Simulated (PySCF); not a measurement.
**Löwdin shares of the frontier orbitals**

Compound: 7-fluoro-1H-indole, C₈H₆FN.
Geometry (PBE0-D3(BJ)/def2-SVP, Å), atoms numbered from 1 in this order:
```xyz
16
C8H6FN angstrom
F     -0.374    2.567   -0.663
C     -0.613    1.261   -0.498
C     -1.893    0.784   -0.302
C     -2.109   -0.599   -0.131
C     -1.062   -1.505   -0.153
C      0.247   -1.028   -0.352
C      1.543   -1.638   -0.434
C      2.450   -0.629   -0.644
N      1.797    0.577   -0.699
C      0.457    0.365   -0.524
H     -2.721    1.495   -0.284
H     -3.131   -0.953    0.023
H     -1.247   -2.573   -0.018
H      1.774   -2.697   -0.347
H      3.531   -0.679   -0.761
H      2.225    1.479   -0.843
```

The calculation used TDDFT CAM-B3LYP/def2-SVPD, vertical, gas phase, core orbitals frozen in the response in PySCF.

Frontier orbitals with the atoms that hold most of them (Löwdin shares over 4%, at most four atoms; ? is withheld):

| orbital | ε (eV) | atoms |
| --- | --- | --- |
| LUMO+2 | 1.41 | C4 23%, C10 16%, C3 13%, C5 12% |
| LUMO+1 | 1.26 | H16 25%, C8 20%, F1 11%, H15 10% |
| LUMO | 0.55 | C8 16%, C2 15%, C5 14%, C3 12% |
| HOMO | ? | ? |
| HOMO-1 | -7.88 | ? |
| HOMO-2 | -9.41 | C7 20%, C6 16%, N9 10%, C2 10% |
| HOMO-3 | -11.21 | C4 19%, C5 16%, C3 16%, N9 12% |

Task: Give the leading atoms of the HOMO.

Result: C7 (bonded to 2 C and H) 17%; C5 (bonded to 2 C and H) 15%; C2 (bonded to 2 C and F) 12%; N9 (bonded to 2 C and H) 12%. By element: carbon 44% or more, nitrogen 12%.

Task: Give the leading atoms of the HOMO-1.

Result: C10 (bonded to 2 C and N) 19%; C4 (bonded to 2 C and H) 18%; C6 (bonded to 3 C) 13%; C8 (bonded to C, N and H) 11%.

Task: What is the HOMO energy, and the HOMO–LUMO gap?

Result: ε(HOMO) = -7.30 eV; the gap is 7.85 eV (0.2883 hartree).

Task: The HOMO–LUMO gap is 7.85 eV. Where does the response calculation put the lowest singlet, and from which orbitals?

Result: S1 is at 5.05 eV (f = 0.042), 2.79 eV below the gap, made of HOMO→LUMO (42%), HOMO-1→LUMO (32%), HOMO→LUMO+2 (18%). Without the coupling terms of the response equations the lowest excitation would equal the gap.

Task: One configuration dominates each of S3 and S5. Which, and how do the shares of the two leading atoms of either orbital change from the occupied to the empty one?

Result: 
- S3 (5.90 eV, f 0.0018), HOMO→LUMO+1 (93%): C7 17% → at most 11%, C5 15% → at most 11%, H16 at most 12% → 25%, C8 at most 12% → 20%
- S5 (6.43 eV, f 0.0038), HOMO-1→LUMO+1 (82%): C10 19% → at most 11%, C4 18% → at most 11%, H16 at most 12% → 25%, C8 11% → 20%

Löwdin shares depend on the basis, the more so with diffuse functions.

Cost: the TDDFT CAM-B3LYP/def2-SVPD run behind this (16 atoms in its input) needed 74 s of wall time on one thread (processor not recorded).
